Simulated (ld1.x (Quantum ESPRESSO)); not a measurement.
PBE TM semilocal dataset for Ce, scalar-relativistic all-electron reference.

```json
{
  "Element": "cerium",
  "Generator": "ld1.x (Quantum ESPRESSO) 7.5",
  "Type": "norm-conserving Troullier–Martins (semilocal form)",
  "Functional": "PBE",
  "Relativity": "scalar-relativistic",
  "Frozen core": "[Kr] 4d10 4f1",
  "Valence charge": "11",
  "Reference configuration": "5s2 5p6 5d1.5 6s1.5 6p0",
  "Partial waves": "5s (bound): rc 1.40 bohr; 5d (bound): rc 2.75 bohr; 5f channel at 0.4 Ry: rc 3.30 bohr; 5p (bound): rc 3.00 bohr",
  "Local potential": "the p channel",
  "Core correction": "none"
}
```

Occupied shells without a wave of their own: 6s. They enter only through the test configuration that unscreens the potential.

All-electron outer shells of the reference configuration (PBE, scalar-relativistic, ld1.x):

```json
{"shell": "4d", "level (eV)": "-109.62", "outermost node (bohr)": "0.31", "outermost maximum (bohr)": "0.66"}
{"shell": "5s", "level (eV)": "-39.75", "outermost node (bohr)": "0.75", "outermost maximum (bohr)": "1.37"}
{"shell": "5p", "level (eV)": "-22.45", "outermost node (bohr)": "0.81", "outermost maximum (bohr)": "1.55"}
{"shell": "4f", "level (eV)": "-4.54", "outermost node (bohr)": "–", "outermost maximum (bohr)": "0.71"}
{"shell": "6s", "level (eV)": "-3.46", "outermost node (bohr)": "1.82", "outermost maximum (bohr)": "3.82"}
{"shell": "5d", "level (eV)": "-2.56", "outermost node (bohr)": "0.92", "outermost maximum (bohr)": "2.18"}
{"shell": "6p", "level (eV)": "-1.19", "outermost node (bohr)": "2.17", "outermost maximum (bohr)": "5.03"}
```

Calculated quality:

```json
{"Cutoffs needed": "50 Ry and 90 Ry (the cutoffs (Ry, on a coarse ladder) from which the occupation-weighted sum of valence levels, in a spherical-Bessel basis at the reference potential, stays within 10 and 1 mRy of its value at 400 Ry)", "Ghost test": "no extra level below or beside the all-electron valence levels (s, d, f, p tested); the semilocal form is local in each channel, so this says nothing of the separable form that plane-wave codes build from it (spherical-Bessel basis up to 400 Ry, 20 bohr box)", "Configuration tests": "1 of 7 tests not solved or not reliable; not counted: 5s2 5p6 5d0 6s2 6p1 (pseudo-atom not self-consistent, printed error -660 eV)"}
```

Generation and tests took about 3.4 s on one core of a shared server CPU.
